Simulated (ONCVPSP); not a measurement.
## Building the ONCV potential for Sr (BLYP, scalar-relativistic).

ONCVPSP 4.0.1 was run on this input:

```
# ATOM AND REFERENCE CONFIGURATION
# atsym  z   nc   nv     iexc    psfile
  Sr 38.00    6    3  -106131      upf
#
#   n    l    f
    1    0    2.00
    2    0    2.00
    2    1    6.00
    3    0    2.00
    3    1    6.00
    3    2   10.00
    4    0    2.00
    4    1    6.00
    5    0    2.00
#
# PSEUDOPOTENTIAL AND OPTIMIZATION
# lmax
    2
#
#   l,   rc,      ep,       ncon, nbas, qcut
    0    2.45    0.00    3    6    4.80
    1    2.35    0.00    4    8    5.60
    2    2.20    0.05    4    9    4.60
#
# LOCAL POTENTIAL
# lloc, lpopt,  rc(5),   dvloc0
    4    5    1.90    0.00
#
# VANDERBILT-KLEINMAN-BYLANDER PROJECTORs
# l, nproj, debl
    0    2    1.40
    1    2    0.30
    2    2    3.90
#
# MODEL CORE CHARGE
# icmod, fcfact, rcfact
    3    2.75    1.40
#
# LOG DERIVATIVE ANALYSIS
# epsh1, epsh2, depsh
   -3.00    5.00    0.02
#
# OUTPUT GRID
# rlmax, drl
    6.00    0.01
#
# TEST CONFIGURATIONS
# ncnf
    4
# nvcnf
#   n    l    f
    3
    4    0    2.00
    4    1    6.00
    5    0    1.00
#
    3
    4    0    2.00
    4    1    6.00
    5    0    0.00
#
    3
    4    0    2.00
    4    1    6.00
    5    0    1.50
#
    4
    4    0    2.00
    4    1    6.00
    5    0    0.00
    5    1    1.00
#
```

Command:

```bash
oncvpsp.x < Sr.dat > Sr.out
```

The program printed (shortened: citation, most of the input echo, consistency checks and plot data are left out):

```
ONCVPSP  (Optimized Norm-Conservinng Vanderbilt PSeudopotential)
scalar-relativistic version 4.0.1

#   n    l    f        energy (Ha)
    1    0    2.00    -5.8580799E+02
    2    0    2.00    -7.9313829E+01
    2    1    6.00    -7.0484350E+01
    3    0    2.00    -1.2248414E+01
    3    1    6.00    -9.4003599E+00
    3    2   10.00    -4.6956493E+00
    4    0    2.00    -1.4932872E+00
    4    1    6.00    -8.2849707E-01
    5    0    2.00    -1.2406431E-01

Reference configufation results
  iterations    29
  all-electron total energy (Ha)   -3.17997559D+03

Begin loop to  construct optimized pseudo wave functions
and semi-local pseudopoentials for all angular momenta

Calculating optimized projector #   1

 for l=   0

    Fraction of norm inside rc  0.973375
    Optimizing pswf for qcut=   4.81 a_B^-1,  ecut=  11.55 Ha
    Residual kinetic energy error=  1.35D-06 Ha

    Energy error per electron        Cutoff
         Ha          eV             Ha
         0.01000     0.27211        2.73
         0.00100     0.02721        4.23
         0.00010     0.00272        8.11
         0.00001     0.00027        9.83

Calculating optimized projector #   2

 for l=   0

    Fraction of norm inside rc  0.082580
    Optimizing pswf for qcut=   4.81 a_B^-1,  ecut=  11.55 Ha
    Residual kinetic energy error=  1.69D-06 Ha

    Energy error per electron        Cutoff
         Ha          eV             Ha
         0.01000     0.27211        2.18
         0.00100     0.02721        3.87
         0.00010     0.00272        8.19
         0.00001     0.00027       10.21

WARNING wellstate: negative energy specified for n= 5 l=  1
WARNING scattering state with energy  0.25000000
WARNING will be used for the first projector

   Wellstate for l =  1  n =  5
     eigenvalue =   0.2500
     asymptotic potential =   0.7500
     half-point radius =  4.2202

Calculating optimized projector #   1

 for l=   1

    Fraction of norm inside rc  0.899105
    Optimizing pswf for qcut=   5.60 a_B^-1,  ecut=  15.67 Ha
    Residual kinetic energy error=  3.24D-08 Ha

    Energy error per electron        Cutoff
         Ha          eV             Ha
         0.01000     0.27211        6.04
         0.00100     0.02721        8.10
         0.00010     0.00272        9.88
         0.00001     0.00027       11.26

Calculating optimized projector #   2

 for l=   1

    Fraction of norm inside rc  0.141959
    Optimizing pswf for qcut=   5.60 a_B^-1,  ecut=  15.67 Ha
    Residual kinetic energy error=  9.89D-07 Ha

    Energy error per electron        Cutoff
         Ha          eV             Ha
         0.01000     0.27211        5.38
         0.00100     0.02721        7.38
         0.00010     0.00272        8.91
         0.00001     0.00027       10.74

WARNING wellstate: moderately localized bound state found for n= 4 l=  2
WARNING scattering state with energy  0.05000000
WARNING will be used for the first projector

   Wellstate for l =  2  n =  4
     eigenvalue =   0.0500
     asymptotic potential =   0.5500
     half-point radius =  3.4847

   Wellstate for l =  2  n =  7
     eigenvalue =   3.9500
     asymptotic potential =   4.4500
     half-point radius =  3.9525

Calculating optimized projector #   1

 for l=   2

    Fraction of norm inside rc  0.545678
    Optimizing pswf for qcut=   4.59 a_B^-1,  ecut=  10.55 Ha
    Residual kinetic energy error=  4.04D-04 Ha

    Energy error per electron        Cutoff
         Ha          eV             Ha
         0.01000     0.27211        7.22
         0.00100     0.02721        9.60
         0.00010     0.00272       22.29
         0.00001     0.00027       60.87

Calculating optimized projector #   2

 for l=   2

    Fraction of norm inside rc  0.167084
    Optimizing pswf for qcut=   4.59 a_B^-1,  ecut=  10.55 Ha
    Residual kinetic energy error=  1.64D-02 Ha

    Energy error per electron        Cutoff
         Ha          eV             Ha
         0.01000     0.27211       11.47
         0.00100     0.02721       34.62
         0.00010     0.00272       76.54
         0.00001     0.00027       86.51

Construct Vanderbilt / Kleinmman-Bylander projectors

B matrix Hermiticity error, ll=   0
   1   2    7.5641E-05

  Orthonormal projector coefficients  2.9785E+00  5.2957E-01

B matrix Hermiticity error, ll=   1
   1   2    8.2884E-05

  Orthonormal projector coefficients  1.6714E+00  2.1338E-01

B matrix Hermiticity error, ll=   2
   1   2    1.3391E-04

  Orthonormal projector coefficients -2.0393E+01 -1.3300E+00

Model core correction analysis
  based on d2Exc/dn_idn_j

d2excae - all-electron derivatives

   -3.059944D-02   -2.699592D-02   -2.265501D-03
   -2.699598D-02   -2.608534D-02   -3.380987D-03
   -2.265262D-03   -3.380302D-03   -2.221141D-02

d2excps - pseudofunction derivatives with no core correction

   -4.335262D-02   -2.996446D-02   -3.525208D-03
   -2.996586D-02   -2.933312D-02   -3.616660D-03
   -3.525800D-03   -3.615996D-03   -2.233100D-02

rms 2nd derivative error    4.644293E-03

rmatch, rhocmatch    0.9269    5.3098

Teter function model core charge with specified parameters

d2excps - pseudofunction derivatives with core correction

   -3.095002D-02   -2.618131D-02   -2.457636D-03
   -2.618122D-02   -2.695415D-02   -3.354256D-03
   -2.457408D-03   -3.353576D-03   -2.223366D-02

rms 2nd derivative error    5.034227E-04

Pseudoatom total energy  -31.310273

Diagnostic tests using Vanderbilt-Kleinman-Bylander pseudopotentials
  1 or more projectors used as specified by nproj input data

   l    rcore       rmatch      e in        delta e   norm test  slope test

   0   2.4574760   2.5320903  -1.4932872   0.0000022   1.0001003   1.0000925
   0   2.4574760   2.5320903  -0.1240643   0.0000021   1.0000274   1.0000013

   1   2.3566952   2.4282496  -0.8284971  -0.0000001   1.0000611   1.0000645
   1   2.3566952   2.4282496   0.2500000   0.0000059   1.0001507   1.0001507

   2   2.2066103   2.2736077   0.0500000   0.0000041   0.9995517   0.9995517
   2   2.2066103   2.2736077   3.9500000   0.0000543   0.9996579   0.9996579

 Testing for bound ghosts
   n   l    E NL Schr. Eq   E Basis Diag.   E Cutoff

   1   0       -1.493285       -1.493286     21.38
   2   0       -0.124062       -0.105290     21.38

   2   1       -0.828497       -0.828493     54.71

       2                       -3.575039     90.88  WARNING - GHOST(-)
   3   2       -0.041087       -0.023462     90.88

 Testing for highly-localized positive-energy ghosts
       l    <radius>/rc     E Basis Diag.   E Cutoff

Test configuration 0

   n   l     f        eae           eps        diff
   1   0  2.0000 -585.80798668
   2   0  2.0000  -79.31382854
   2   1  6.0000  -70.48435026
   3   0  2.0000  -12.24841432
   3   1  6.0000   -9.40035993
   3   2 10.0000   -4.69564927
   4   0  2.0000   -1.49328715   -1.49328497    2.19D-06
   4   1  6.0000   -0.82849707   -0.82849713   -6.09D-08
   5   0  2.0000   -0.12406431   -0.12406220    2.12D-06

    Total energies and differences
      AE_ref= -3.17997559D+03  AE_tst= -3.17997559D+03  dif=  0.00D+00
      PS_ref= -3.13102733D+01  PS_tst= -3.13102733D+01  dif=  4.62D-14
      PSP excitation error= -4.62D-14

Test configuration 1

   n   l     f        eae           eps        diff
   1   0  2.0000 -586.04638428
   2   0  2.0000  -79.55177786
   2   1  6.0000  -70.72232013
   3   0  2.0000  -12.48591043
   3   1  6.0000   -9.63782777
   3   2 10.0000   -4.93307382
   4   0  2.0000   -1.72766941   -1.72827120   -6.02D-04
   4   1  6.0000   -1.06117664   -1.06125043   -7.38D-05
   5   0  1.0000   -0.30754743   -0.30758166   -3.42D-05

    Total energies and differences
      AE_ref= -3.17997559D+03  AE_tst= -3.17976212D+03  dif=  2.13D-01
      PS_ref= -3.13102733D+01  PS_tst= -3.10967746D+01  dif=  2.13D-01
      PSP excitation error= -2.65D-05

Test configuration 2

   n   l     f        eae           eps        diff
   1   0  2.0000 -586.33166426
   2   0  2.0000  -79.83617012
   2   1  6.0000  -71.00675441
   3   0  2.0000  -12.76940240
   3   1  6.0000   -9.92126471
   3   2 10.0000   -5.21642828
   4   0  2.0000   -2.00491683   -2.00677076   -1.85D-03
   4   1  6.0000   -1.33502778   -1.33532989   -3.02D-04

    Total energies and differences
      AE_ref= -3.17997559D+03  AE_tst= -3.17935326D+03  dif=  6.22D-01
      PS_ref= -3.13102733D+01  PS_tst= -3.06877811D+01  dif=  6.22D-01
      PSP excitation error= -1.54D-04

Test configuration 3

   n   l     f        eae           eps        diff
   1   0  2.0000 -585.92071275
   2   0  2.0000  -79.42638151
   2   1  6.0000  -70.59691089
   3   0  2.0000  -12.36079238
   3   1  6.0000   -9.51272693
   3   2 10.0000   -4.80799925
   4   0  2.0000   -1.60445540   -1.60468567   -2.30D-04
   4   1  6.0000   -0.93899703   -0.93902096   -2.39D-05
   5   0  1.5000   -0.21233392   -0.21234117   -7.26D-06

    Total energies and differences
      AE_ref= -3.17997559D+03  AE_tst= -3.17989182D+03  dif=  8.38D-02
      PS_ref= -3.13102733D+01  PS_tst= -3.12264974D+01  dif=  8.38D-02
      PSP excitation error= -7.06D-06

Test configuration 4

   n   l     f        eae           eps        diff
   1   0  2.0000 -586.09252643
   2   0  2.0000  -79.59801470
   2   1  6.0000  -70.76846926
   3   0  2.0000  -12.53220557
   3   1  6.0000   -9.68409225
   3   2 10.0000   -4.97931364
   4   0  2.0000   -1.77239260   -1.77382187   -1.43D-03
   4   1  6.0000   -1.10470357   -1.10494483   -2.41D-04
   5   1  1.0000   -0.21857281   -0.21859472   -2.19D-05

    Total energies and differences
      AE_ref= -3.17997559D+03  AE_tst= -3.17965075D+03  dif=  3.25D-01
      PS_ref= -3.13102733D+01  PS_tst= -3.09853370D+01  dif=  3.25D-01
      PSP excitation error= -9.21D-05
```

Note: ghosts flagged at negative energy: d at -97.3 eV; no localised positive-energy state flagged. A true bound ghost makes a file unfit for plane-wave use.

The run took about 3.6 s on one core of a shared server CPU.
